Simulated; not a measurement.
Isolated molecules relaxed with PBE0-D4/def2-TZVP; ΔE leaves out vibrations. CBS: MP2 limit from def2 TZ/QZ plus the TZ coupled-cluster correction, frozen cores. Functionals use def2-TZVPP. B3LYP here is the variant with VWN-RPA as its local correlation; programs differ in this. One conformer a species, not always the lowest.

Reaction (redistribution): `NC[SiH]([SiH3])S` + `CO[SiH](C)N` → `CO[SiH]([SiH3])S` + `C[SiH](N)CN`

**Question.** Is it downhill or uphill in electronic energy at CCSD(T)/CBS, and by how much? (Estimate.)

**Answer.** The calculation gave: Uphill: ΔE = +0.13 eV.

**Question.** What do these levels give: PBE-D4, B3LYP-D4, ωB97X-V, PBE, PBE0, B3LYP, HF/def2-TZVPP, MP2/def2-TZVPP, CCSD(T)/def2-TZVPP, HF/def2-QZVPP, SCS-MP2/def2-QZVPP, CCSD/CBS(def2)? (Best estimate.)

**Answer.** Computed: PBE-D4 0.12, B3LYP-D4 0.11, ωB97X-V 0.11, PBE 0.11, PBE0 0.12, B3LYP 0.10, HF/def2-TZVPP 0.11, MP2/def2-TZVPP 0.12, CCSD(T)/def2-TZVPP 0.12, HF/def2-QZVPP 0.11, SCS-MP2/def2-QZVPP 0.12, CCSD/CBS(def2) 0.13 eV.

Largest T1 diagnostic among the species: 0.012.

Wall-clock time of a run on species here: PBE0-D4/def2-TZVP vibrational analysis, 10 min. It ran on 4 threads (processor not recorded). Development build of the program.
